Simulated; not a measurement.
A set of 12 reactions (redistribution), with CCSD(T)/CBS values in kJ/mol:

```json
{"reaction": "`N=CB[SiH3]` + `N[SiH](O)S` → `N=CBO` + `N[SiH]([SiH3])S`", "ΔE": "-69.3"}
{"reaction": "`CC(=N)BO` + `CS[SiH2]BCl` → `CS[SiH2]BO` + `CC(=N)BCl`", "ΔE": "8.2"}
{"reaction": "`[F][GeH2][AlH2]` + `C#[C][AlH2]` → `[AlH2][GeH3]` + `C#[C][AlH][F]`", "ΔE": "-148.1"}
{"reaction": "`[OH][AlH][NH][SiH3]` + `C[CH](O)[SnH3]` → `O[CH]([SiH3])[SnH3]` + `C[NH][AlH][OH]`", "ΔE": "116.7"}
{"reaction": "`CO[CH2][AlH][GaH2]` + `[F][SbH][SeH]` → `[GaH2][SbH][SeH]` + `CO[CH2][AlH][F]`", "ΔE": "-171.1"}
{"reaction": "`C[O][Ga]([Cl])[Cl]` + `CBC(C)N` → `C[O][Ga]([NH2])[Cl]` + `CBC(C)Cl`", "ΔE": "36.9"}
{"reaction": "`B[SiH](S)[SiH2]C` + `[CH3][Al]([CH3])[Cl]` → `C[SiH2][Al]([CH3])[Cl]` + `B[SiH](C)S`", "ΔE": "9.8"}
{"reaction": "`[NH2][Ga]([SH])[SH]` + `[NH]=[Nb]([NH2])([NH2])[OH]` → `[OH][Ga]([SH])[SH]` + `[NH]=[Nb]([NH2])([NH2])[NH2]`", "ΔE": "42.0"}
{"reaction": "`O[Si](O)(O)F` + `O[SiH](F)CCl` → `O[Si](O)(F)F` + `O[SiH](O)CCl`", "ΔE": "5.0"}
{"reaction": "`C#[C][Al]([F])[F]` + `C[O][GeH]([F])[F]` → `C#[C][AlH][F]` + `C[O][Ge]([F])([F])[F]`", "ΔE": "134.8"}
{"reaction": "`[GaH2][CH2][GeH3]` + `O[SiH](O)O` → `[OH][GaH2]` + `O[SiH](O)[CH2][GeH3]`", "ΔE": "37.1"}
{"reaction": "`C=NC[O][SbH2]` + `C[SiH]([SiH3])[SiH3]` → `C[SiH]([SiH3])[SbH2]` + `C=NCO[SiH3]`", "ΔE": "-125.6"}
```

Isolated molecules relaxed with PBE0-D4/def2-TZVP; ΔE leaves out vibrations. CBS: MP2 limit from def2 TZ/QZ plus the TZ coupled-cluster correction, frozen cores. DFT in def2-TZVPP. B3LYP here is the variant with VWN-RPA as its local correlation; programs differ in this. def2 core potentials past Kr. For Ga, Ge, Nb, Sb, Se, Sn outer-core shells are correlated without core-valence functions, which leaves a few kJ/mol of doubt a bond. Scalar relativity is left out up to krypton. One conformer a species, not always the lowest. Close contacts that the SMILES don't draw, and that count in the energies: Ga···O 2.22 Å in `CO[CH2][AlH][GaH2]`; Cl···B 2.30 Å in `CBC(C)Cl`.

Problem. Give the mean, mean absolute and largest difference (level minus CCSD(T)/CBS, kJ/mol) for: r2SCAN-D4, PBE0-D4, B3LYP-D4, ωB97X-V, ωB97M-V, r2SCAN, B3LYP, HF/def2-TZVPP, MP2/def2-TZVPP, SCS-MP2/def2-TZVPP, CCSD/def2-TZVPP, CCSD(T)/def2-TZVPP, MP2/def2-QZVPP, HF/CBS(def2). (An estimate is asked.)

Solution. The calculation gave: 
```
             level  mean  mean absolute  largest
         r2SCAN-D4   0.8            3.8      8.2
           PBE0-D4  -0.2            4.6     -9.0
          B3LYP-D4   0.9            3.9      9.2
           ωB97X-V   1.5            5.2     11.8
           ωB97M-V   0.6            3.0      7.3
            r2SCAN   0.8            3.6      7.3
             B3LYP   0.7            3.1      9.2
     HF/def2-TZVPP   2.0           12.3     28.8
    MP2/def2-TZVPP  -2.7            4.0    -16.5
SCS-MP2/def2-TZVPP  -1.4            4.1     -9.7
   CCSD/def2-TZVPP  -0.4            3.3      8.1
CCSD(T)/def2-TZVPP  -1.0            2.4     -8.2
    MP2/def2-QZVPP  -2.1            3.5    -14.2
      HF/CBS(def2)   2.5           11.9     28.2
```

The largest T1 diagnostic in the set is 0.020, for `[NH]=[Nb]([NH2])([NH2])[NH2]` (customary mark 0.02).

CCSD(T)/CBS is a level of theory with its own doubt, and the functionals carry their triple-zeta basis error, so these figures describe this set and don't rank the functionals.

Wall-clock times of runs on species here (5 to 15 atoms): PBE0-D4/def2-TZVPP single point (47 runs), 1.1 to 24 s each on 2 to 4 threads, plus one NVIDIA H100 GPU for 3 of the runs; B3LYP-D4/def2-TZVPP single point (47 runs), 1.6 to 26 s each on 2 to 4 threads, plus one NVIDIA H100 GPU for 3 of the runs; wB97X-V/def2-TZVPP single point (47 runs), 2.5 to 27 s each on 2 to 4 threads, plus one NVIDIA H100 GPU for 3 of the runs; wB97M-V/def2-TZVPP single point (47 runs), 3.2 to 34 s each on 2 to 4 threads, plus one NVIDIA H100 GPU for 3 of the runs; PBE0-D4/def2-TZVP relaxation (47 runs), 3.8 s to 2.4 min each on 2 to 4 threads, plus one NVIDIA H100 GPU for 5 of the runs; PBE0-D4/def2-TZVP vibrational analysis (31 runs), 31 s to 5.8 min each on 2 to 4 threads, plus one NVIDIA H100 GPU for 2 of the runs. They ran on various AMD EPYC, Arm Neoverse and Intel Xeon processors (where recorded). Some hosts and some GPUs were shared, and the program was a development build.
